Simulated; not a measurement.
Results of a calculation; reference values are marked as such.
Species: the astatine ion At72+. Configuration: [Ne] 3s2 3p1. Level of theory: scalar-relativistic Kohn-Sham, PBEsol, spin-polarised, spherical densities, finite nucleus; open shells are filled with parallel spins first (spin-orbit coupling, left out, can overturn this in heavy ions); Fermi nuclear charge, rms radius 5.5391 fm (a radial shooting solver on a logarithmic mesh with Libxc functionals).

Normalised radial functions P(r) = r R(r), r in bohr:

r,2p up,3s down,3p up
0.001921,0.0865,0.7477,0.0500
0.002645,0.1450,0.8888,0.0838
0.003642,0.2417,1.0215,0.1395
0.005016,0.3990,1.1159,0.2297
0.006908,0.6484,1.1239,0.3717
0.009513,1.0287,0.9789,0.5853
0.01321,1.5909,0.5962,0.8927
0.01819,2.3102,-0.0432,1.2635
0.02504,3.1178,-0.8679,1.6203
0.03449,3.8001,-1.5910,1.7665
0.0475,4.0236,-1.7053,1.4014
0.06541,3.5112,-0.7476,0.2898
0.09007,2.3508,1.1098,-1.3635
0.124,1.0947,2.6928,-2.6693
0.1708,0.3095,2.7153,-2.6432
0.2352,0.0439,1.4458,-1.4689
0.3266,0.0022,0.3561,-0.3958
0.4497,0.0000,0.0350,-0.0445

2p up: eigenvalue -21160 eV, 0 radial nodes, <r> = 0.0579 bohr, 90 % of the charge inside 0.0943 bohr. 3s down: eigenvalue -9643.3 eV, 2 radial nodes at r = 0.0179, 0.0752 bohr, <r> = 0.154 bohr, 90 % of the charge inside 0.224 bohr. 3p up: eigenvalue -8920.3 eV, 1 radial node at r = 0.0695 bohr, <r> = 0.153 bohr, 90 % of the charge inside 0.226 bohr.

Time and hardware: the calculation behind this took 0.13 s of wall time on one thread (processor not recorded).
